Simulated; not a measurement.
`N[SiH](Cl)O[SiH3]`. Charge 0, multiplicity 1.

| atom | x (Å) | y (Å) | z (Å) |
| --- | --- | --- | --- |
| N1 | -0.507 | -0.756 | 2.060 |
| Si2 | -0.852 | 0.118 | 0.653 |
| Cl3 | -2.044 | -0.886 | -0.713 |
| O4 | 0.543 | 0.437 | -0.107 |
| Si5 | 1.225 | 0.517 | -1.600 |
| H6 | 0.115 | -1.549 | 2.035 |
| H7 | -1.209 | -0.857 | 2.775 |
| H8 | -1.598 | 1.337 | 1.014 |
| H9 | 2.553 | 1.157 | -1.443 |
| H10 | 1.391 | -0.848 | -2.159 |
| H11 | 0.382 | 1.329 | -2.513 |

Task: List the harmonic frequencies (cm⁻¹, unscaled) at PBE0-D4/def2-TZVP. (An estimate is asked.)

Result: the program gave: 36, 62, 66, 151, 223, 309, 325, 399, 512, 627, 724, 736, 752, 840, 898, 926, 953, 956, 984, 1124, 1578, 2234, 2237, 2246, 2277, 3606, 3701.

Task: Is this a minimum?

Result: Yes, all 27 modes are real.

Task: Give the ideal-gas thermochemistry at 298.15 K and 1 bar (rigid rotor, harmonic oscillator; point group C1, symmetry number 1).

Result: Zero-point energy 176.3 kJ/mol; H(298) − E = 201.3 kJ/mol; entropy 392.4 J/(mol·K), of which translation 169.3, rotation 118.4, vibration 104.7; G(298) − E = 84.3 kJ/mol. Modes under 100 cm⁻¹ are hindered rotations or soft bends, so the harmonic entropy is rough.

Wall-clock times of runs on this molecule (11 atoms): PBE0-D4/def2-TZVP relaxation, 17 s; PBE0-D4/def2-TZVP vibrational analysis, 54 s. They ran on one NVIDIA H100 GPU, with 2 threads of AMD EPYC 7R13. The hosts and some GPUs were shared, so the times are rough. The program was a development build.
